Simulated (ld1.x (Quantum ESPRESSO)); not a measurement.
# Pseudopotential generation for C (Z = 6): TM, BLYP, scalar-relativistic.

```json
{"Element": "carbon (C)", "Generator": "ld1.x (Quantum ESPRESSO) 7.5", "Type": "norm-conserving Troullier–Martins (Kleinman–Bylander form)", "Functional": "BLYP", "Relativity": "scalar-relativistic", "Frozen core": "[He]", "Valence charge": "4", "Reference configuration": "2s2 2p2", "Partial waves": "2s (bound): rc 0.80 bohr; 2p (bound): rc 2.60 bohr; 3d channel at -0.2 Ry: rc 2.80 bohr", "Local potential": "the d channel", "Core correction": "a·sin(br)/r model core inside 0.75 bohr"}
```

All-electron outer shells of the reference configuration (BLYP, scalar-relativistic, ld1.x):

| shell | level (eV) | outermost node (bohr) | outermost maximum (bohr) |
| --- | --- | --- | --- |
| 1s | -273.94 | – | 0.17 |
| 2s | -13.61 | 0.38 | 1.20 |
| 2p | -5.24 | – | 1.19 |

Estimate the cutoffs (Ry, on a coarse ladder) from which the occupation-weighted sum of valence levels, in a spherical-Bessel basis at the reference potential, stays within 10 and 1 mRy of its value at 400 Ry.

100 Ry and 230 Ry.

Does the potential have ghost states?

No extra level below or beside the all-electron valence levels (s, p, d, f tested).

Which valence shell sets the plane-wave cutoff?

2s: its level needs 200 Ry to come within 1 mRy, against 21 Ry for 2p.

Tests: 2s2 2p1; 2s2 2p0; 2s1 2p0; 2s2 2p1.5; 2s1 2p3; 2s0 2p4; 2s1 2p2. Which has the largest error in its energy relative to the reference configuration, and how large is it?

2s1 2p0, with +1541 meV (all-electron minus pseudo) on +83.16 eV.

The run behind this took 0.89 s on one thread (processor not recorded).
